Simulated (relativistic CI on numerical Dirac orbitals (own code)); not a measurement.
# Inner-shell lines of Ds⁹⁴⁺

Calculated at this level of theory: Dirac-Coulomb-Breit CI, separate exchange-only KLI orbitals for each configuration, model QED, valence Slater integrals scaled by 0.85 (own radial code, finite nucleus).

Configurations in the expansion (outside the closed core 1s2 2s2): 2p6.3s2.3p4, 2p5.3s2.3p4.3d, 2p5.3s2.3p4.4s, 2p5.3s2.3p4.4d, 2p5.3s.3p5.3d, 2p5.3s.3p5.4d, 2p5.3s.3p5.4s. Levels of other configurations are missing.

The table holds the strongest lines. The upper levels have an inner-shell vacancy. Auger decay, open to those above the ionisation limit, is not computed, and radiative decays to configurations outside the model are missing too. Absolute energies can be off by a few tenths of a per cent, and at this charge the scaling can make term splittings too narrow, so close lines can change order. LS names give the leading component, which can be well under half, for lower levels too. Brackets number the levels in order of energy.

| E (eV) | Upper | Lower | A (s⁻¹) | gA (s⁻¹) |
| --- | --- | --- | --- | --- |
| 21209.5 | 2p5.3s2.3p4.3d 3D°_3 [32] | 2p6.3s2.3p4 3P_2 [1] | 5.06e+15 | 3.54e+16 |
| 21237.5 | 2p5.3s2.3p4.3d 1F°_3 [112] | 2p6.3s2.3p4 1D_2 [4] | 6.91e+15 | 4.84e+16 |
| 21238.4 | 2p5.3s2.3p4.3d 3D°_3 [38] | 2p6.3s2.3p4 3P_2 [1] | 3.65e+15 | 2.56e+16 |
| 21240.7 | 2p5.3s2.3p4.3d 3P°_2 [110] | 2p6.3s2.3p4 3P_1 [3] | 8.52e+15 | 4.26e+16 |
| 21242.8 | 2p5.3s2.3p4.3d 1P°_1 [43] | 2p6.3s2.3p4 1S_0 [2] | 1.24e+16 | 3.71e+16 |
| 21250.2 | 2p5.3s2.3p4.3d 3P°_2 [39] | 2p6.3s2.3p4 3P_2 [1] | 1.13e+16 | 5.67e+16 |
| 21254.9 | 2p5.3s2.3p4.3d 3S°_1 [41] | 2p6.3s2.3p4 3P_2 [1] | 1.17e+16 | 3.51e+16 |
| 21259.3 | 2p5.3s2.3p4.3d 1D°_2 [115] | 2p6.3s2.3p4 1D_2 [4] | 8.81e+15 | 4.40e+16 |
| 21262.8 | 2p5.3s2.3p4.3d 3S°_1 [114] | 2p6.3s2.3p4 3P_1 [3] | 1.13e+16 | 3.38e+16 |
| 21272.3 | 2p5.3s2.3p4.3d 3P°_1 [117] | 2p6.3s2.3p4 1D_2 [4] | 8.35e+15 | 2.51e+16 |
| 21278.5 | 2p5.3s2.3p4.3d 3D°_1 [185] | 2p6.3s2.3p4 3P_0 [5] | 1.35e+16 | 4.06e+16 |
| 21287.5 | 2p5.3s2.3p4.3d 3D°_3 [44] | 2p6.3s2.3p4 3P_2 [1] | 3.12e+15 | 2.18e+16 |
| 21288.2 | 2p5.3s2.3p4.3d 3F°_3 [123] | 2p6.3s2.3p4 1D_2 [4] | 4.60e+15 | 3.22e+16 |
| 30533.0 | 2p5.3s2.3p4.3d 3P°_1 [351] | 2p6.3s2.3p4 3P_2 [1] | 8.69e+15 | 2.61e+16 |
| 30534.3 | 2p5.3s2.3p4.3d 3P°_2 [352] | 2p6.3s2.3p4 3P_2 [1] | 8.12e+15 | 4.06e+16 |
| 30537.8 | 2p5.3s2.3p4.3d 3D°_3 [353] | 2p6.3s2.3p4 3P_2 [1] | 9.45e+15 | 6.62e+16 |
| 30538.6 | 2p5.3s2.3p4.3d 3G°_3 [439] | 2p6.3s2.3p4 1D_2 [4] | 7.36e+15 | 5.15e+16 |
| 30538.7 | 2p5.3s2.3p4.3d 3D°_1 [357] | 2p6.3s2.3p4 1S_0 [2] | 8.97e+15 | 2.69e+16 |
| 30546.2 | 2p5.3s2.3p4.3d 3D°_2 [438] | 2p6.3s2.3p4 3P_1 [3] | 5.55e+15 | 2.77e+16 |
| 30568.5 | 2p5.3s2.3p4.3d 3P°_2 [441] | 2p6.3s2.3p4 1D_2 [4] | 6.15e+15 | 3.07e+16 |

The run behind this took 1 s on one thread (processor not recorded).
